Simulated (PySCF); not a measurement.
# A single-point calculation

La(HCS2)3 (singlet). PySCF 2.14.0, RKS r2SCAN, La lcecp-1-SVP with ECP46, S def2-SVP, C def2-SVP, H def2-SVP; non-relativistic Hamiltonian with scalar-relativistic core potentials where named; density fitting; no spin-orbit coupling. Purpose: all atoms moved at random, sigma 0.15 A.

```python
mol = gto.M(atom='''
La    -0.25645    -0.05432     0.03248
S      2.49054    -0.11975     1.40489
S      2.63293     0.05755    -1.85504
C      3.24344     0.02326    -0.08267
H      4.46604     0.40969    -0.04604
S     -0.99328     2.41599     1.41084
S     -1.31980     2.27176    -1.51202
C     -1.72647     2.79357     0.08466
H     -2.33766     3.43135     0.08847
S     -1.01361    -2.09390     1.62697
S     -1.34893    -2.28699    -1.27421
C     -1.76994    -2.91715     0.14127
H     -2.06681    -3.93107    -0.01960''',
    basis={'La': 'lcecp-1-SVP', 'S': 'def2-SVP', 'C': 'def2-SVP', 'H': 'def2-SVP'},
    ecp={'La': 'lcecp-1-SVP'},
    charge=0, spin=0)
mf = dft.RKS(mol, xc='R2SCAN')
mf.grids.atom_grid = (50, 194)  # f atoms: unpruned, at least (60, 302)
mf = mf.density_fit()  # fitting sets: La AutoAux, S def2-universal-JKFIT, C def2-universal-JKFIT, H def2-universal-JKFIT
mf.conv_tol = 1e-08; mf.max_cycle = 55
mf.kernel(dm0)  # dm0: converged density of the relaxed state
mf.nuc_grad_method().kernel()
```

Run from Python with OMP_NUM_THREADS=4; the lines above give its settings. Where DIIS fails, smearing, a level shift and second-order steps follow.
It took 22 s on 4 threads of Arm Neoverse V1, with other jobs on the host, from an already converged density.

(1) Where do the frontier levels lie, over both spins?

(2) What does the SCF print?

(3) What are the Mulliken charges and spins?

(4) What forces act on the atoms (eV/Å)?

(5) How does its energy compare with the relaxed singlet of charge +0 in vacuum?

Results:

(1) HOMO -6.00 eV, LUMO -4.56 eV. The large-core potential holds the 4f shell empty.

(2) 
```
init E= -2535.73391020806
cycle= 1 E= -2535.80147572067  delta_E= -0.0676  |g|= 0.494  |ddm|= 1.64
cycle= 2 E= -2534.2785140934  delta_E= 1.52  |g|= 1.55  |ddm|= 3.11
cycle= 3 E= -2535.73685342647  delta_E= -1.46  |g|= 0.658  |ddm|= 2.86
cycle= 4 E= -2535.87867025618  delta_E= -0.142  |g|= 0.145  |ddm|= 0.707
...
cycle= 13 E= -2535.88862520404  delta_E= -1.43e-08  |g|= 7.9e-05  |ddm|= 0.000413
cycle= 14 E= -2535.88862520605  delta_E= -2.01e-09  |g|= 2.44e-05  |ddm|= 0.000132
Extra cycle  E= -2535.88862520511  delta_E= 9.41e-10  |g|= 5.9e-05  |ddm|= 0.000101
converged SCF energy = -2535.88862520511
```

(3) 
```csv
atom,charge (e),spin (e)
La1,1.121,0.000
S2,-0.196,0.000
S3,-0.227,0.000
C4,-0.168,0.000
H5,0.156,0.000
S6,-0.184,0.000
S7,-0.247,0.000
C8,0.025,0.000
H9,0.015,0.000
S10,-0.225,0.000
S11,-0.159,0.000
C12,-0.055,0.000
H13,0.143,0.000
```

(4) 
```
La    2.49   1.93  -0.94
S    -0.53  -0.24  -0.32
S     0.04  -0.40   3.93
C     2.53   1.96  -3.08
H    -3.33  -1.38  -0.06
S     2.10  -1.31   5.07
S    -0.41  -0.33   0.04
C     8.18  -8.70  -4.94
H   -10.07  10.17   0.15
S    -2.26  -2.70   0.01
S    -0.52   0.49  -3.85
C     2.81   1.73   2.68
H    -1.03  -1.23   1.31
```
Forces carry noise of the integration grid, about 0.01 to 0.03 eV/Å.

(5) It lies 4.121 eV higher.
